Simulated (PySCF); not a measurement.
This PySCF input asks for the NMR shieldings of `InChI=1S/C5H12OS/c1-3-5(7)4-6-2/h5,7H,3-4H2,1-2H3/p-1/t5-/m0/s1`; the geometry comes from GFN2-xTB.

```python
import basis_set_exchange as bse
import numpy as np
from pyscf import gto, dft
from pyscf.prop import nmr

atoms = """
C    -2.533671    0.960942    0.068210
C    -1.626204   -0.254425   -0.051232
C    -0.153356    0.159816   -0.158049
S     0.108513    1.189005   -1.630714
C     0.743987   -1.087183   -0.178472
O     2.016720   -0.903282    0.414806
C     2.850073   -0.050675   -0.340843
H    -2.295641    1.641498   -0.747732
H    -2.357151    1.478770    1.010898
H    -3.586384    0.680935    0.011266
H    -1.887550   -0.813182   -0.954997
H    -1.767315   -0.918688    0.813561
H     0.112584    0.750173    0.733262
H     0.285670   -1.894684    0.410784
H     0.859822   -1.433112   -1.217119
H     3.648173    0.289439    0.320512
H     2.286329    0.804225   -0.731080
H     3.286642   -0.593254   -1.191705
"""
names = dict.fromkeys(["C", "S", "O", "H"], "pcSseg-1")
basis = {el: gto.basis.parse(bse.get_basis(n, elements=[el], fmt="nwchem")) for el, n in names.items()}
mol = gto.M(atom=atoms, basis=basis, charge=-1, verbose=0)
mf = dft.RKS(mol, xc="PBE0")
mf.grids.level = 2
mf.grids.alignment = dft.numint.BLKSIZE   # the property module wants whole blocks of grid points
mf.conv_tol = 1e-9
mf.kernel()

calc = nmr.RKS(mf)   # GIAO
C = mf.mo_coeff
Co = C[:, mf.mo_occ > 0]
resp = mf.gen_response(singlet=True, hermi=2)
def vind(x):   # induced exchange potential for any number of trial vectors
    d = np.einsum("pi,xij,qj->xpq", C, 2 * x.reshape(-1, C.shape[1], Co.shape[1]), Co, optimize=True)
    return np.einsum("xpq,pi,qj->xij", resp(d - d.transpose(0, 2, 1)), C, Co, optimize=True).ravel()
mo1, _ = nmr.rhf.solve_mo1(calc, with_cphf=vind)
sigma = calc.kernel(mo1)
for i, s in enumerate(sigma):   # ppm
    print("%2d %-2s %9.2f" % (i, mol.atom_pure_symbol(i), np.trace(s) / 3))
```

Problem. What are the results?

Solution. 
```
 0 C     171.30
 1 C     148.91
 2 C     134.45
 3 S     532.08
 4 C      93.68
 5 O     303.57
 6 C     125.66
 7 H      28.13
 8 H      31.75
 9 H      31.58
10 H      31.38
11 H      30.29
12 H      29.04
13 H      27.94
14 H      28.21
15 H      28.74
16 H      23.05
17 H      28.83
```

These numbers come from an equivalent density-fitted implementation of the same equations, which agrees with the script to about 0.01 ppm for H and up to a few tenths of a ppm for heavy atoms, so last digits may differ.

Problem. Turn these shieldings into chemical shifts. Chemical shifts δ = σref − σ; 13C (σref 186.93) and 1H (σref 31.72) vs TMS; CS2 for 33S (σref 503.73); 17O (σref 336.08) against H2O, all at this level.

Solution. Averaging equivalent atoms: C 4: 93.2; C 6: 61.3; C 2: 52.5; C 1: 38.0; C 0: 15.6; S 3: -28; O 5: 32.5; H 15/16/17: 4.85; H 13: 3.78; H 14: 3.51; H 12: 2.67; H 11: 1.42; H 7/8/9: 1.23; H 10: 0.34 ppm. Experimental scales use liquid or dissolved standards, which lie at an offset from isolated H2O (liquid H2O: subtract about 36 ppm).

Size and cost of the density-fitted run: 181 basis functions, 20 s wall time on 1 thread of an Arm Neoverse V2, shared host.
